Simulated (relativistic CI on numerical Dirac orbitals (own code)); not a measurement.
**Lr: computed level list**

Computed by Dirac-Coulomb-Breit CI, separate exchange-only KLI orbitals for each configuration, model QED (radiative potential, 1s self-energy scaled to tabulated hydrogen-like ionisation energies), valence Slater integrals scaled by 0.85, P86 correlation estimate, and configurations built on the next ion tied to the tabulated ionisation energy (semi-empirical) (own radial code, finite nucleus).

Configurations in the expansion (outside the closed core [Rn] 5f14): 7s²7p, 7s²7d, 7s²8s, 7s²8p, 7s²8d, 7s²9s, 7s²7f, 7s²8f, 7s6d², 7s7p², 7s²9p, 7p6d², 7s7p6d, 7s²5g, 7s²9d, 7s²6g, 7s6d7d. Levels of other configurations are missing.

The lowest level is 7s²7p ²P°1/2, with 90 % of that term; Hund's rules for 7s²7p give ²P° with J = 1/2, in agreement.

```
No.  Configuration  Term    J  E (cm⁻¹)    %  Next component (%)  Landé g
  1          7s²7p   ²P°  1/2       0.0   90        7 7s7p6d ²P°    0.663
  2          7s²7p   ²P°  3/2    8472.0   91        6 7s7p6d ²P°    1.334
  3        7s7p6d‡   ⁴F°  3/2   19299.4   87              10 ²D°    0.464
  4          7s²8s    ²S  1/2   19615.8   95          2 7s7p² ⁴P    2.015
  5        7s7p6d‡   ⁴F°  5/2   21593.1   83               9 ²D°    1.056
  6         7s7p²‡    ⁴P  1/2   23021.1   59         25 7s6d² ⁴P    2.528
  7        7s7p6d‡   ⁴F°  7/2   25279.0   90               8 ⁴D°    1.250
  8          7s²8p   ²P°  1/2   25486.5   78       18 7s7p6d ⁴D°    0.565
  9        7s7p6d‡   ⁴P°  5/2   25982.3   42              31 ²D°    1.391
 10        7s7p6d‡   ⁴D°  3/2   26224.3   41        39 7s²8p ²P°    1.312
 11         7s7p²‡    ⁴P  3/2   26630.4   52         40 7s6d² ⁴P    1.645
 12        7s7p6d‡   ⁴D°  1/2   26796.6   75        21 7s²8p ²P°    0.222
 13         7s6d²‡    ⁴F  3/2   26906.9   95          2 7s7p² ⁴P    0.457
 14          7s²8p   ²P°  3/2   27391.3   59       34 7s7p6d ⁴D°    1.304
 15         7s6d²‡    ⁴F  5/2   27411.4   95          2 7s²7d ²D    1.037
 16          7s²7d    ²D  3/2   27792.4   97          1 7s7p² ⁴P    0.817
 17          7s²7d    ²D  5/2   27900.2   88          3 7s6d² ⁴F    1.216
 18         7s6d²‡    ⁴F  7/2   28231.8   99         1 7s6d7d ⁴F    1.238
 19        7s7p6d‡   ²D°  3/2   28579.4   66              12 ⁴F°    0.877
 20        7s7p6d‡   ⁴D°  5/2   28930.9   57              23 ²D°    1.261
 21         7s6d²‡    ⁴P  5/2   29284.9   50         29 7s7p² ⁴P    1.513
 22         7s6d²‡    ⁴F  9/2   29395.6   98         2 7s6d7d ⁴F    1.332
 23        7s7p6d‡   ⁴F°  9/2   29947.8  100                        1.334
 24          7s²9s    ²S  1/2   30120.7   98          1 7s6d² ⁴P    2.008
 25        7s7p6d‡   ⁴P°  1/2   30531.4   95               4 ⁴D°    2.544
 26        7s7p6d‡   ⁴P°  3/2   30960.5   70              14 ⁴D°    1.535
 27        7s7p6d‡   ⁴D°  7/2   31172.5   87               8 ⁴F°    1.399
 28        7s7p6d‡   ⁴P°  5/2   32013.0   48              19 ²F°    1.345
 29          7s²9p   ²P°  1/2   32383.9   99        1 7s7p6d ²P°    0.669
 30          7s²9p   ²P°  3/2   32886.2   98        1 7s7p6d ⁴P°    1.337
 31          7s²8d    ²D  3/2   32925.5   51         30 7s6d² ²D    0.819
 32          7s²8d    ²D  5/2   33266.6   90          4 7s6d² ²D    1.214
 33          7s²8d    ²D  3/2   33681.5   49         36 7s6d² ²D    0.816
 34         7s6d²‡    ²D  5/2   34798.1   58               12 ⁴P    1.248
 35        7s7p6d‡   ²F°  5/2   34916.3   54              22 ²D°    1.002
 36          7s²7f   ²F°  7/2   35162.9   98        1 7s7p6d ²F°    1.144
 37          7s²7f   ²F°  5/2   35181.8   94        4 7s7p6d ²F°    0.864
 38         7s6d²‡    ⁴P  1/2   35208.3   54         16 7s7p² ²S    2.276
 39          7s²5g    ²G  9/2   35600.7  100                        1.111
 40          7s²5g    ²G  7/2   35600.8  100                        0.889
 41          7s²9d    ²D  3/2   35897.3   98          1 7s6d² ²D    0.800
 42          7s²9d    ²D  5/2   36010.7   92          6 7s6d² ²D    1.202
 43          7s²8f   ²F°  7/2   36867.2   98        2 7s7p6d ²F°    1.144
 44          7s²8f   ²F°  5/2   36868.7   97        2 7s7p6d ²F°    0.858
 45          7s²6g    ²G  9/2   36941.6  100                        1.111
```

Energies count from the lowest computed level; ° marks odd parity. ‡ marks configurations that were not tied to measured data.

The mean weight of the leading LS term, summed over parents, in these 45 levels is 80 %, and that of the leading jj configuration (from the same eigenvectors) 75 %.

Configurations that consist of the next ion and one excited electron were tied to the tabulated ionisation energy; Rydberg ones are usually within 1,000 to 3,000 cm⁻¹ and the lowest ones within about 6,000 (9,000 in d shells), while levels on excited terms of the next ion carry the error of that term, and the other configurations can be misplaced by 10,000 cm⁻¹ or more. Rates follow the energies as ν³ (E1, M1) or ν⁵ (E2), so rates, branching and lifetimes can be off by large factors. The fine structure of a lone outer electron comes out too small, for d and f at times inverted, and misplaced configurations move strength between like terms.

LS names give the leading component of a level, which can be under half, so a name can repeat, a term be missing and a line seem to break the LS rules.

The calculation behind this took 7.9 s of wall time on one thread (processor not recorded).
